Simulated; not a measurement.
Results of a calculation; reference values are marked as such.
All-electron atom: Th III in [Xe] 4f14 5d10 5f1.5 6s1.5 6p6 6d1 (fractional occupations, a model configuration). Code: a radial shooting solver on a logarithmic mesh with Libxc functionals. Model: Dirac Kohn-Sham, LDA (Slater exchange, Perdew-Wang correlation), spin-unpolarised, spherical densities, finite nucleus; open shells fill j = l - 1/2 first; Fermi nuclear charge, rms radius 5.7848 fm.

Normalised radial functions P(r) = r R(r) (large component), r in bohr:

```
   r/bohr * 5d5/2 (the largest magnitude, 1.18, reaches the edge; | marks zero)
0.0007603                             *
0.0008922                             *
 0.001047                             *
 0.001219                             *
  0.00143                             *
 0.001679                             *
 0.001954                             *
 0.002293                             *
 0.002691                             *
 0.003158                             *
 0.003677                             *
 0.004314                             *
 0.005063                             *
 0.005894                             *
 0.006917                             *
 0.008117                             *
  0.00945                             *
  0.01109                             *
  0.01301                             *
  0.01515                             |*
  0.01778                             |*
  0.02086                             |*
  0.02429                             | *
   0.0285                             | *
  0.03345                             |  *
  0.03894                             |   *
  0.04569                             |     *
  0.05362                             |      *
  0.06243                             |        *
  0.07326                             |         *
  0.08597                             |         *
   0.1009                             |         *
   0.1174                             |        *
   0.1378                             |    *
   0.1617                             *
   0.1883                        *    |
    0.221                  *          |
   0.2593               *             |
   0.3019              *              |
   0.3542                 *           |
   0.4157                         *   |
   0.4839                             |    *
   0.5679                             |              *
   0.6665                             |                      *
   0.7759                             |                          *
   0.9105                             |                          *
    1.068                             |                       *
    1.244                             |                 *
     1.46                             |            *
    1.713                             |       *
    1.994                             |   *
     2.34                             | *
    2.746                             |*
    3.223                             *
    3.752                             *
    4.403                             *
    5.167                             *
    6.015                             *
    7.058                             *
    8.283                             *
    9.643                             *
    11.32                             *
```

5d5/2: eigenvalue -96.223 eV, 2 radial nodes at r = 0.163, 0.449 bohr, <r> = 0.947 bohr, 90 % of the charge inside 1.38 bohr.

Cost: the calculation behind this took 0.23 s (wall time) on one thread (processor not recorded).
